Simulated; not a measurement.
Question: Excited configurations of Md II: one electron is placed in a higher orbital outside [Rn] 5f13. The ground configuration is [Rn] 5f13 7s1. Method: Dirac Kohn-Sham, PBE, spin-unpolarised, spherical densities, finite nucleus; open shells fill j = l - 1/2 first; Fermi nuclear charge, rms radius 5.89 fm (estimated from 0.836 A^(1/3) + 0.57 fm); computed with a radial shooting solver on a logarithmic mesh with Libxc functionals. Excitation = E - E(ground); binding = E(ion) - E, where the ion is the core of charge +2; n* = 2/sqrt(2 binding) in atomic units, and the quantum defect is n - n*.

outer orbital  excitation (eV)  binding (eV)     n*  quantum defect  eigenvalue (eV)  <r> (bohr)
6d3/2                    3.222         9.544  2.388           3.612           -5.912       3.044
6f5/2                    9.266         3.500  3.943           2.057           -2.487       8.718
7d3/2                    8.116         4.649  3.421           3.579           -3.490       7.668
7f5/2                   10.407         2.359  4.803           2.197           -1.790       14.88

Estimate the row for 7p1/2.

Answer: excitation (eV) 3.654; binding (eV) 9.111; n* 2.444; quantum defect 4.556; eigenvalue (eV) -6.699; <r> (bohr) 4.289. The Delta-SCF ionisation energy is 12.766 eV (NIST Atomic Spectra Database: 12.4 eV, semi-empirical). Self-interaction in the functional shifts the binding energies and quantum defects, so they are the method's values and not measured ones. Spin polarisation and multiplet splitting are left out, so open shells lie too high by an amount that depends on their filling.

Beside tabulated values, note that spin-unpolarised runs miss the spin-polarisation part of the exchange energy of open shells.

Time and hardware: 7 timed runs behind this took 0.21 to 0.26 s of wall time each (median 0.24 s), on one thread (processor not recorded).
